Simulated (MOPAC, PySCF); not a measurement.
Cl4Ge, SMILES `[Cl][Ge]([Cl])([Cl])[Cl]`, neutral singlet in the gas phase. 

Cartesian coordinates (Å):
SMILES: [Cl][Ge]([Cl])([Cl])[Cl]
```xyz
5

Cl    -1.1769    -1.6584    -0.5823
Ge     0.0000     0.0001     0.0002
Cl     1.8332    -0.0314    -1.0551
Cl    -1.0371     1.7903    -0.4415
Cl     0.3807    -0.1005     2.0788
```
Charge 0, spin multiplicity 1.

All levels are single points at this geometry (PBE0-D3(BJ)/def2-TZVP); Pople sets use spherical d functions. Orbital energies aren't observables, and empty levels follow the basis.

HF/6-31G* in PySCF gives HOMO (eV) = -13.13.

**Question.** Estimate the HOMO (eV) from each of these levels: PBE0-D3(BJ)/def2-TZVP in PySCF; B3LYP/3-21G in PySCF; B3LYP/6-311+G** (LANL2DZ on Ge) in PySCF; B3LYP/LANL2DZ in PySCF; HF/STO-3G in PySCF; AM1 in MOPAC; PM3 in MOPAC; PM6 in MOPAC.

**Answer.** 
```tsv
level	HOMO (eV)
PBE0-D3(BJ)/def2-TZVP in PySCF	-9.67
B3LYP/3-21G in PySCF	-9.76
B3LYP/6-311+G** (LANL2DZ on Ge) in PySCF	-9.58
B3LYP/LANL2DZ in PySCF	-9.82
HF/STO-3G in PySCF	-11.90
AM1 in MOPAC	-13.05
PM3 in MOPAC	-11.33
PM6 in MOPAC	-12.02
```
